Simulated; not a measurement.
One change: `N[C@@H]1N[Si@@H](O)S1` becomes `N[C@H]1N[Si@H](F)S1`.

PBE0-D4/def2-TZVP geometries, multiplicity 1. Each molecule was computed in one conformer, which needn't be the lowest.

| property | `N[C@@H]1N[Si@@H](O)S1` |
| --- | --- |
| HOMO energy (B3LYP/def2-TZVPP) / eV | -6.52 |
| LUMO energy (ωB97M-V/def2-TZVPP) / eV | 2.00 |
| HOMO–LUMO gap (ωB97M-V/def2-TZVPP) / eV | 10.99 |
| HOMO energy (ωB97M-V/def2-TZVPP) / eV | -8.98 |
| LUMO energy (PBE/def2-TZVPP) / eV | -0.79 |
| HOMO–LUMO gap (B3LYP/def2-TZVPP) / eV | 6.41 |

(1) What does the change do to each property? (Estimate.)

## Answers

(1) The program gave:
```csv
property,`N[C@H]1N[Si@H](F)S1`,shift
HOMO energy (B3LYP/def2-TZVPP) / eV,-6.75,-0.23
LUMO energy (ωB97M-V/def2-TZVPP) / eV,1.84,-0.16
HOMO–LUMO gap (ωB97M-V/def2-TZVPP) / eV,11.06,0.07
HOMO energy (ωB97M-V/def2-TZVPP) / eV,-9.22,-0.24
LUMO energy (PBE/def2-TZVPP) / eV,-1.00,-0.21
HOMO–LUMO gap (B3LYP/def2-TZVPP) / eV,6.44,0.03
```

B3LYP here is the variant with VWN-RPA as its local correlation; programs differ in this.

Positive LUMOs are unbound, so they and the gaps depend on the basis.

Wall times of runs on species here: PBE0-D4/def2-TZVP relaxation (2 runs), 23 to 30 s each. They ran on 2 to 4 threads of AMD EPYC 7R13 or Intel Xeon Platinum 8559C, plus one NVIDIA H100 GPU for one of the runs. Shared hosts and GPUs; development build.
